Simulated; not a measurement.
Lv I, configuration [Rn] 5f14 6d10 7s2 7p3 7d1 (a chosen configuration; the ground configuration is not known). Calculated with a radial shooting solver on a logarithmic mesh with Libxc functionals: scalar-relativistic Kohn-Sham, r2SCAN, spin-polarised, spherical densities, finite nucleus; open shells are filled with parallel spins first (spin-orbit coupling, left out, can overturn this in heavy ions); meta-GGA in the generalised Kohn-Sham scheme; Fermi nuclear charge, rms radius 6.12 fm (estimated from 0.836 A^(1/3) + 0.57 fm).

Local quantities along the radius. ELF = 1/(1 + alpha^2) is the electron localisation function; alpha = (tau - tau_W)/tau_unif compares the Pauli kinetic energy density with that of the uniform gas (summed over spins). tau is taken from the large components.

```
   r/bohr * ELF (the largest magnitude, 1, reaches the edge; | marks zero)
0.0004332 |                                                      *
 0.000616 |                                                      *
0.0008759 |                                                      *
 0.001246 |                                                      *
 0.001771 |                                                      *
 0.002518 |                                                      *
 0.003581 |                                                     *
 0.005091 |                                                   *
 0.007298 |                                        *
  0.01038 |                     *
  0.01475 |                   *
  0.02098 |                                   *
  0.02983 |                                        *
  0.04242 |                          *
  0.06031 |                     *
  0.08576 |                                     *
   0.1219 |                       *
   0.1734 |                           *
   0.2465 |                                    *
   0.3506 |               *
   0.4985 |                                   *
   0.7088 |                        *
    1.008 |                            *
    1.433 |                             *
    2.054 |                         *
    2.921 |                                *
    4.153 |              *
    5.905 | *
    8.396 |  *
    11.94 | *
    16.98 *
    24.14 *
```

On this mesh the ELF has minima near r = 0.012, 0.051, 0.15, 0.35, 0.85, 2.1 bohr, which separate the shells, and maxima near 0.030 (0.75), 0.086 (0.69), 0.21 (0.68), 0.50 (0.65), 1.2 (0.57), 2.9 (0.60).

Cost: the run behind this needed 0.47 s (wall time) on one thread of Arm Neoverse N1. The host was shared, so the time is rough.
